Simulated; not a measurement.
# Cost against result

Saddle point of CH7F2Ga, closed shell (CH₅Ga ([CH3][GaH2]) + HF + HF → GaH₂F ([F][GaH2]) + CH₄ + HF; bonds formed: Ga1–F6, C2–H7, H5–F8; bonds broken: Ga1–C2, H5–F6, H7–F8), PBE0-D4/def2-TZVP structure:

```
atom    x (Å)    y (Å)    z (Å)
 Ga1  -1.1805  -0.0483  -0.3697
  C2   0.8947   0.1788  -0.7832
  H3  -1.6464  -1.2638  -1.2233
  H4  -1.8581   1.3323  -0.1174
  H5  -0.2466  -0.4464   1.8309
  F6  -1.1654  -0.8315   1.5048
  H7   0.7879   0.2115   0.6440
  F8   0.8661   0.1248   1.7730
  H9   0.5114   0.6590  -1.6951
 H10   1.3318  -0.7782  -1.0645
 H11   1.7050   0.8620  -0.4995
```

Barriers are electronic and count from the start structure reached by relaxing down the imaginary mode.

Program: an electronic-structure code. Basis: as named in each row. Cores are frozen in the correlated methods. Filled d shells of the heavier atoms are correlated. The def2 sets are not built for correlating such inner shells, so the correlated values are less sure here. B3LYP uses VWN-RPA correlation. Extrapolation: Hartree–Fock as exp(−7.88 √X), correlation as X^−2.97.

Times are rough, for one single point on 8 threads of a shared host (Arm Neoverse V2).

The estimate by CCSD(T) at an estimated basis limit (MP2 extrapolated from triple and quadruple zeta, plus CCSD(T) − MP2 in triple zeta) is 10.75 kcal/mol.

```json
{"method": "HF", "basis": "STO-3G", "time (s)": "under 1", "barrier (kcal/mol)": "27.08", "method less estimate": "16.33"}
{"method": "PBE-D4", "basis": "STO-3G", "time (s)": "under 1", "barrier (kcal/mol)": "-8.78", "method less estimate": "-19.52"}
{"method": "SPW92", "basis": "def2-SVP", "time (s)": "under 1", "barrier (kcal/mol)": "-7.83", "method less estimate": "-18.57"}
{"method": "PBE-D4", "basis": "def2-SVP", "time (s)": "under 1", "barrier (kcal/mol)": "-0.31", "method less estimate": "-11.06"}
{"method": "B3LYP-D4", "basis": "6-31G", "time (s)": "under 1", "barrier (kcal/mol)": "1.28", "method less estimate": "-9.47"}
{"method": "SPW92", "basis": "def2-TZVPP", "time (s)": "under 1", "barrier (kcal/mol)": "-4.32", "method less estimate": "-15.07"}
{"method": "PBE0-D4", "basis": "def2-SVP", "time (s)": "under 1", "barrier (kcal/mol)": "3.95", "method less estimate": "-6.79"}
{"method": "PBE-D4", "basis": "def2-TZVPP", "time (s)": "1", "barrier (kcal/mol)": "2.82", "method less estimate": "-7.93"}
{"method": "BLYP-D4", "basis": "def2-TZVPP", "time (s)": "1", "barrier (kcal/mol)": "5.48", "method less estimate": "-5.26"}
{"method": "B3LYP-D4", "basis": "def2-TZVPP", "time (s)": "1", "barrier (kcal/mol)": "7.73", "method less estimate": "-3.02"}
{"method": "BHLYP-D4", "basis": "def2-TZVPP", "time (s)": "1", "barrier (kcal/mol)": "11.59", "method less estimate": "0.84"}
{"method": "PBE0-D4", "basis": "def2-TZVPP", "time (s)": "2", "barrier (kcal/mol)": "6.19", "method less estimate": "-4.55"}
{"method": "CAM-B3LYP-D4", "basis": "def2-TZVPP", "time (s)": "2", "barrier (kcal/mol)": "7.44", "method less estimate": "-3.31"}
{"method": "r2SCAN-D4", "basis": "def2-TZVPP", "time (s)": "2", "barrier (kcal/mol)": "3.61", "method less estimate": "-7.14"}
{"method": "r2SCAN0-D4", "basis": "def2-TZVPP", "time (s)": "2", "barrier (kcal/mol)": "6.48", "method less estimate": "-4.26"}
{"method": "wB97M-V", "basis": "def2-SVP", "time (s)": "3", "barrier (kcal/mol)": "6.26", "method less estimate": "-4.49"}
{"method": "B2PLYP", "basis": "def2-TZVPP", "time (s)": "3", "barrier (kcal/mol)": "8.75", "method less estimate": "-2.00"}
{"method": "PBE-QIDH", "basis": "def2-TZVPP", "time (s)": "3", "barrier (kcal/mol)": "8.39", "method less estimate": "-2.35"}
{"method": "RPA on PBE", "basis": "def2-TZVPP", "time (s)": "3", "barrier (kcal/mol)": "9.36", "method less estimate": "-1.39"}
{"method": "wB97X-V", "basis": "def2-TZVPP", "time (s)": "4", "barrier (kcal/mol)": "8.37", "method less estimate": "-2.38"}
{"method": "CCSD(T)", "basis": "def2-SVP", "time (s)": "4", "barrier (kcal/mol)": "11.30", "method less estimate": "0.55"}
{"method": "wB97M-V", "basis": "def2-TZVPP", "time (s)": "4", "barrier (kcal/mol)": "8.78", "method less estimate": "-1.96"}
{"method": "B97M-V", "basis": "def2-TZVPP", "time (s)": "4", "barrier (kcal/mol)": "9.34", "method less estimate": "-1.41"}
{"method": "MP2", "basis": "def2-QZVPP", "time (s)": "11", "barrier (kcal/mol)": "9.15", "method less estimate": "-1.59"}
{"method": "CCSD(T)", "basis": "def2-TZVPP", "time (s)": "94", "barrier (kcal/mol)": "10.00", "method less estimate": "-0.74"}
```

All methods are single points on the PBE0-D4 structures; a negative value means that the method puts the saddle structure below the start.

The T1 diagnostic stays at or below 0.013.

Labels in which every atom is bracketed show which atoms are joined, not bond orders.
